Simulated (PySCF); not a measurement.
Two species compared at the same levels of theory.

First species: C5H5O3P.
Numbering: `[CH3:1][O:2][C:3](=[O:4])[c:5]1[cH:6][p:7][cH:8][o:9]1` (hydrogens: H10, H11, H12 on C1; H13 on C6; H14 on C8)

Cartesian coordinates in Å at the GFN2-xTB level; atoms count from 1:
```xyz
14
C5H5O3P angstrom
C     -2.676    0.426   -0.398
O     -1.262    0.548   -0.357
C     -0.602   -0.480    0.187
O     -1.130   -1.472    0.627
C      0.853   -0.254    0.182
C      1.809   -1.108    0.664
P      3.421   -0.437    0.454
C      2.658    0.925   -0.260
O      1.331    0.885   -0.335
H     -3.077    0.322    0.612
H     -3.043    1.336   -0.865
H     -2.964   -0.451   -0.982
H      1.571   -2.057    1.107
H      3.111    1.816   -0.659
```

Second species: methacryloyl chloride, C4H5ClO.
InChI=1S/C4H5ClO/c1-3(2)4(5)6/h1H2,2H3

Levels: B3LYP/def2-SVPD for dipole moment, HOMO energy, LUMO energy, HOMO–LUMO gap, static isotropic polarisability and electronic spatial extent ⟨r²⟩ about the centre of nuclear charge; TDDFT B3LYP/def2-SVPD for lowest singlet excitation; TDA B3LYP/def2-SVPD for lowest triplet excitation (Tamm–Dancoff); GFN2-xTB for rotational constant A and rotational constant C. Geometries: GFN2-xTB. Each structure is a single optimised conformer of the isolated species, non-relativistic unless stated; the electronic structure was computed with PySCF and density fitting.

Dipoles, sizes and rotational constants follow the conformer. The torsions of the flexible species, by atom-mapped SMILES:
- `[CH3:1][O:2][C:3](=[O:4])[c:5]1[cH:6][p:7][cH:8][o:9]1`: C1–O2–C3–O4 0°, O2–C3–C5–C6 180°
- `[CH2:1]=[C:2]([CH3:3])[C:4](=[O:5])[Cl:6]`: C1–C2–C4–O5 -2°

Values for the first species:

| Item | Value |
| --- | --- |
| Dipole moment | 1.90 D |
| HOMO energy | -7.07 eV |
| LUMO energy | -1.92 eV |
| HOMO–LUMO gap | 5.15 eV |
| Lowest singlet excitation | 4.80 eV |
| Lowest triplet excitation (Tamm–Dancoff) | 3.19 eV |
| Static isotropic polarisability | 95.3 au |
| Electronic spatial extent ⟨r²⟩ about the centre of nuclear charge | 1548 bohr² |
| Rotational constant A | 4.246 GHz |
| Rotational constant C | 0.684 GHz |

(1) Estimate the same properties for the second species, and the change in each.

Results:

(1) 
| property | first | second | second less first |
| --- | --- | --- | --- |
| dipole moment | 1.90 D | 3.30 D | +1.40 D |
| HOMO energy | -7.07 eV | -8.16 eV | -1.09 eV |
| LUMO energy | -1.92 eV | -2.50 eV | -0.58 eV |
| HOMO–LUMO gap | 5.15 eV | 5.66 eV | +0.51 eV |
| lowest singlet excitation | 4.80 eV | 4.28 eV | -0.52 eV |
| lowest triplet excitation (Tamm–Dancoff) | 3.19 eV | 3.42 eV | +0.23 eV |
| static isotropic polarisability | 95.3 au | 67.0 au | -28.3 au |
| electronic spatial extent ⟨r²⟩ about the centre of nuclear charge | 1548 bohr² | 717 bohr² | -831 bohr² |
| rotational constant A | 4.246 GHz | 4.413 GHz | +0.167 GHz |
| rotational constant C | 0.684 GHz | 1.613 GHz | +0.929 GHz |

On the first: No computed singlet falls in the visible range (750 to 380 nm, 1.65 to 3.26 eV); S1 lies 1.54 eV above its blue end. The 8 singlets span 4.80 to 6.36 eV, and their oscillator strengths add up to 0.68.

On the second: The vertical singlet–triplet gap S1 − T1 is 0.86 eV (TDDFT singlet less Tamm–Dancoff triplet; S1: HOMO−1→LUMO, weight 0.95; T1: HOMO→LUMO, weight 0.95). The dipole matches unit charges of opposite sign 0.69 Å apart (1 e·Å = 4.8032 D).

Run times: of two timed runs behind this (TDDFT B3LYP/def2-SVPD; inputs of 11 to 14 atoms), the shorter took 17 s of wall time and the longer 55 s, on one thread of Arm Neoverse V2. The hosts were shared, so the times are rough.
